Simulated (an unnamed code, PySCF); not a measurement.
Reaction 2 R1 → P1, each structure at its B3LYP-D3(BJ)/def2-TZVP stationary point, reached from a drawn start (curvature not checked).
P1, H4O2 (SMILES O.O) (charge 0, multiplicity 1):
```xyz
6

O     -0.081    -0.061    -1.240
H      0.145     0.808    -1.592
H      0.611    -0.656    -1.551
H     -0.040     0.007     0.689
O      0.100     0.078     1.647
H     -0.736    -0.177     2.047
```
R1: H2O (SMILES O), charge 0, multiplicity 1.

P less R. No zero-point or thermal terms. One arrangement of each flexible species, with no search for the lowest. No counterpoise correction.

Frozen-core correlation throughout. CBS(a, b) extrapolates the correlation energy as X⁻³ and adds the Hartree–Fock energy of set b.

The values were computed with the unnamed code (Gaussian orbitals); PySCF for the D3/D4 terms. All values are computed, each at the level named.

PBE/def2-TZVPPD gives -21.2 kJ/mol for the reaction energy.

Q: Where do these levels fall relative to PBE: PBE-D3(BJ)/def2-TZVPPD, r2SCAN/def2-TZVPPD, B3LYP/def2-TZVPPD, wB97M-V/def2-TZVPPD, B2PLYP/def2-TZVPPD, MP2/CBS(aug-cc-pVTZ, aug-cc-pVQZ), MP2/CBS(aug-cc-pVTZ, aug-cc-pVQZ) + ΔCCSD(T)/aug-cc-pVTZ.

A: PBE-D3(BJ)/def2-TZVPPD -1.7; r2SCAN/def2-TZVPPD -0.4; B3LYP/def2-TZVPPD 2.2; wB97M-V/def2-TZVPPD 0.3; B2PLYP/def2-TZVPPD 1.2; MP2/CBS(aug-cc-pVTZ, aug-cc-pVQZ) 0.1; MP2/CBS(aug-cc-pVTZ, aug-cc-pVQZ) + ΔCCSD(T)/aug-cc-pVTZ 0.0 kJ/mol. 4 of 7 lie above PBE; the widest gap is to B3LYP/def2-TZVPPD.

The unnamed code is an electronic-structure program.
